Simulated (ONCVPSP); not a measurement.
**Which change was made? (Np, ONCV)**

Np, optimised norm-conserving Vanderbilt (ONCV), made with ONCVPSP 4.0.1 (PBE, fully relativistic). Core [Xe] 4f14 5d10, reference 5f4 6s2 6p6 6d1 7s2. Waves: 6s+7s: rc 2.65 bohr, ncon 4, nbas 8, qcut 4 1/bohr, 2 projectors; 6p: rc 2.45 bohr, ncon 4, nbas 8, qcut 4.4 1/bohr, 1 projector; 6d: rc 2.75 bohr, ncon 4, nbas 7, qcut 3.6 1/bohr, 2 projectors, debl 2.9 Ha; 5f: rc 1.90 bohr, ncon 3, nbas 8, qcut 10.2 1/bohr, 2 projectors, debl 2.5 Ha. Local part: polynomial inside 1.65 bohr (lpopt 5, dvloc0 0 Ha). Core correction: Teter function fitted to the true core (icmod 2), fcfact 0.15.

Open shells are filled in proportion to 2j + 1.

Cutoffs, loose and tight: the cutoffs (Ha) at which the residual kinetic energy of the hardest occupied pseudo-wave falls to 1 and 0.1 mHa per electron. They do not see the model core or the augmentation charge, which bear on the density cutoff. Test errors are all-electron minus pseudo excitation energies from the reference, over the configurations 5f4 6s2 6p6 6d1 7s1; 5f4 6s2 6p6 6d1 7s0; 5f4 6s2 6p6 6d0 7s0; 5f4 6s1 6p6 6d1 7s2; variants that change the core or the reference have their own tests. The largest error is taken over the tests solved by every variant that gives reliable tests at all, those not shown here included: 5f4 6s1 6p6 6d1 7s2; 5f4 6s2 6p6 6d1 7s0; 5f4 6s2 6p6 6d1 7s1.

The base gives: outcome: generated; cutoff, loose: 36 Ha; cutoff, tight: 41 Ha; bound ghosts: none; GHOST(+) flags above zero: s; largest test error (meV): -193.

Q: After one change the result is: outcome: generated; cutoff, loose: 31 Ha; cutoff, tight: 101 Ha; bound ghosts: none; GHOST(+) flags above zero: s; largest test error (meV): -238. Which change was it?
A. s: qcut 5.4; p: qcut 5.9; d: qcut 4.8; f: qcut 13.7
B. s: qcut 2.6; p: qcut 2.9; d: qcut 2.4; f: qcut 6.7
C. s: qcut 4.9; p: qcut 5.4; d: qcut 4.4; f: qcut 12.5

A: B. The others give: s: qcut 5.4; p: qcut 5.9; d: qcut 4.8; f: qcut 13.7 → outcome: failed: ERROR pspot: first pseudo wave function has node, program will stop | s: qcut 4.9; p: qcut 5.4; d: qcut 4.4; f: qcut 12.5 → outcome: generated; cutoff, loose: 44 Ha; cutoff, tight: 51 Ha; bound ghosts: none; GHOST(+) flags above zero: s; largest test error (meV): -158.

Cost: 4 timed runs behind this (1 unconverged or failed) lasted 2.5 to 9.4 s of wall time each, on one thread (processor not recorded).
